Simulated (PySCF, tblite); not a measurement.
Isomers of C5H11PS, one GFN2-xTB conformer each. Single-point energies are computed at PBE0/pcSseg-1 (PySCF, gas phase, no added dispersion term), electronic only.

Question: Rank them by PBE0/pcSseg-1 energy, lowest first (kJ/mol).
A. `[CH3:1][P:2]1[CH2:3][CH2:4][S:5][CH2:6][CH2:7]1` with C1–P2–C3–C4 163°, P2–C3–C4–S5 -72°, C3–C4–S5–C6 62°, C4–S5–C6–C7 -62°
B. `[CH3:1][CH:2]([CH3:3])[C@@H:4]1[CH2:5][P@H:6]1=[S:7]` with C1–C2–C4–C5 157°
C. `[CH3:1][CH2:2][P@H:3](=[S:4])[CH:5]1[CH2:6][CH2:7]1` with C1–C2–P3–S4 56°, C2–P3–C5–C6 169°
D. `[CH2:1]=[CH:2][CH2:3][PH:4][CH2:5][S:6][CH3:7]` with C1–C2–C3–P4 15°, C2–C3–P4–C5 75°, C3–P4–C5–S6 164°, P4–C5–S6–C7 65°

Answer: A (0.0), C (21.4), B (54.7), D (129.3).

As drawn, the highest has a C=C bond outside aromatic rings, which the lowest lacks. GFN2-xTB itself gives, in the same order: 19.9, 0.0, 42.6, 157.1. GFN2-xTB puts CC[P@H](=S)C1CC1 lowest instead; measured from each level's own lowest isomer, the values differ by up to 27.8 kJ/mol (C=CCPCSC: 157.1 against 129.3).

Q: Which frontier levels, dipoles and rotational constants go with these structures?

A: 
| SMILES | HOMO (eV, PBE0/pcSseg-1) | LUMO (eV) | dipole (D) | A, B, C (MHz) |
| --- | --- | --- | --- | --- |
| CP1CCSCC1 | -6.34 | 0.94 | 1.41 | 3259, 1328, 1074 |
| CC[P@H](=S)C1CC1 | -6.57 | 0.77 | 4.36 | 2144, 1519, 1143 |
| CC(C)[C@@H]1C[P@H]1=S | -6.32 | 0.20 | 4.71 | 3983, 909.2, 802.0 |
| C=CCPCSC | -6.24 | 0.11 | 1.50 | 3422, 866.7, 808.9 |

Q: What happens when harmonic zero-point energies from GFN2-xTB frequencies are added?

A: 
| SMILES | ZPE (kJ/mol) | electronic (kJ/mol) | with ZPE (kJ/mol) |
| --- | --- | --- | --- |
| CP1CCSCC1 | 389.4 | 0.0 | 0.0 |
| CC[P@H](=S)C1CC1 | 385.2 | 21.4 | 17.2 |
| CC(C)[C@@H]1C[P@H]1=S | 386.2 | 54.7 | 51.5 |
| C=CCPCSC | 374.6 | 129.3 | 114.6 |

The zero-point energies span 14.8 kJ/mol. The order is unchanged.

Wall-clock times with 18 atoms in the input, where recorded: PBE0/pcSseg-1 NMR shielding in PySCF (4 runs), 30 to 97 s each. They ran on one thread of Arm Neoverse V1 (where recorded). Some hosts were shared with other jobs, which can slow a run.
